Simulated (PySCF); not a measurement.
## Two-photon absorption: 5-fluorovaleronitrile, C5H8FN

Molfile (atoms numbered from 1):
```
C5H8FN
     RDKit          3D

 15 14  0  0  0  0  0  0  0  0999 V2000
    2.4668    1.6847    1.4303 N   0  0  0  0  0  0  0  0  0  0  0  0
    2.1130    0.6823    0.9724 C   0  0  0  0  0  0  0  0  0  0  0  0
    1.6277   -0.5599    0.3797 C   0  0  0  0  0  0  0  0  0  0  0  0
    0.3399   -0.3717   -0.4243 C   0  0  0  0  0  0  0  0  0  0  0  0
   -0.8301    0.1248    0.4115 C   0  0  0  0  0  0  0  0  0  0  0  0
   -2.1068    0.2469   -0.3847 C   0  0  0  0  0  0  0  0  0  0  0  0
   -2.4607   -0.9765   -0.9061 F   0  0  0  0  0  0  0  0  0  0  0  0
    2.4266   -0.9695   -0.2586 H   0  0  0  0  0  0  0  0  0  0  0  0
    1.4718   -1.2874    1.1938 H   0  0  0  0  0  0  0  0  0  0  0  0
    0.0735   -1.3371   -0.8807 H   0  0  0  0  0  0  0  0  0  0  0  0
    0.5298    0.3277   -1.2558 H   0  0  0  0  0  0  0  0  0  0  0  0
   -1.0047   -0.5639    1.2561 H   0  0  0  0  0  0  0  0  0  0  0  0
   -0.5976    1.1092    0.8526 H   0  0  0  0  0  0  0  0  0  0  0  0
   -1.9827    0.9539   -1.2242 H   0  0  0  0  0  0  0  0  0  0  0  0
   -2.9336    0.6073    0.2501 H   0  0  0  0  0  0  0  0  0  0  0  0
  1  2  3  0
  2  3  1  0
  3  4  1  0
  4  5  1  0
  5  6  1  0
  6  7  1  0
  3  8  1  0
  3  9  1  0
  4 10  1  0
  4 11  1  0
  5 12  1  0
  5 13  1  0
  6 14  1  0
  6 15  1  0
M  END
```

Computed with PySCF 2.14.0, TDDFT CAM-B3LYP/aug-cc-pVDZ excited states, vertical, gas phase. Geometry: PBE0-D3(BJ)/def2-SVP.

Problem. How strongly do the lowest singlets absorb one photon, and two photons of half the energy?

Solution. δ for parallel linear polarisation; σ at the peak of a Lorentzian of half width 0.1 eV, single beam; Ω is circular over linear.
```
state  E (eV)      f  photon λ (nm)  δ (au)  σ (GM)     Ω                                   main
   S1    7.60  0.000            326    0.25    0.01  1.48  HOMO−1→LUMO+9 0.17, HOMO→LUMO+10 0.12
   S2    7.93  0.005            313    2.99    0.07  0.09   HOMO−1→LUMO+9 0.23, HOMO→LUMO+8 0.08
   S3    7.95  0.001            312    2.68    0.06  1.02   HOMO→LUMO+9 0.14, HOMO−1→LUMO+8 0.13
   S4    8.36  0.004            296    15.9    0.41  1.42       HOMO→LUMO 0.54, HOMO→LUMO+3 0.15
   S5    8.45  0.017            293    49.9    1.31  0.11   HOMO−1→LUMO 0.57, HOMO−1→LUMO+3 0.14
   S6    8.63  0.014            287    36.3    0.99  1.18   HOMO−2→LUMO+1 0.38, HOMO−2→LUMO 0.29
```

Among these, the strongest one-photon state is S5, the strongest two-photon state S5, with a dipole change of 4.9 D (relaxed, norm of the difference vector).

The PySCF run behind this (15 atoms in its input) took 61 s of wall time on one thread of Arm Neoverse V2. The host was shared, so the time is rough.
